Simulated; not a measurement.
Consider the ligand exchange at a Ga–C bond: `B[CH2][GaH][CH3]` + `N=C[SiH3]` → `[CH3][GaH]/[N]=C\[SiH3]` + `BC`.

Computed with an electronic-structure code on PBE0-D4/def2-TZVP structures; ΔE is electronic, products minus reactants. CCSD(T)/CBS is the MP2 limit (def2-TZVPP, def2-QZVPP) plus CCSD(T) − MP2 in def2-TZVPP, frozen cores. This one scheme is used for every species. DFT in def2-TZVPP. For Ga outer-core shells are correlated without core-valence functions, which leaves a few kJ/mol of doubt a bond. Scalar relativity is left out up to krypton. Each species was taken in one conformer, which may not be the lowest.

```json
{"level": "PBE", "ΔE (kcal/mol)": "-2.4"}
{"level": "MP2/def2-QZVPP", "ΔE (kcal/mol)": "-1.6"}
```

Task: What does CCSD(T)/CBS give? (Best estimate.)

Result: Computed: -1.5 kcal/mol. The listed levels differ from it by -0.9, -0.1 kcal/mol.

Largest T1 diagnostic among the species: 0.015.

In def2-TZVPP, CCSD(T) changes the Hartree–Fock value by +2.5 kcal/mol (the triples alone add +0.0 kcal/mol) and MP2 changes it by +2.5 kcal/mol. From PBE to PBE0 (25 % exact exchange), in def2-TZVPP and without D4, ΔE moves by +0.8 kcal/mol.

CCSD(T)/CBS has its own doubt, a few kJ/mol and more with outer-core shells, so smaller differences from it don't rank the levels.

Wall-clock times of runs on species here (7 to 13 atoms): PBE0-D4/def2-TZVPP single point (4 runs), 1.3 to 3 s each on 2 to 4 threads, plus one NVIDIA H100 GPU for one of the runs; PBE0-D4/def2-TZVP vibrational analysis (2 runs), 38 to 52 s each on 2 threads. They ran on various AMD EPYC and Arm Neoverse processors (where recorded). Some hosts and some GPUs were shared with other jobs. The program was a development build.
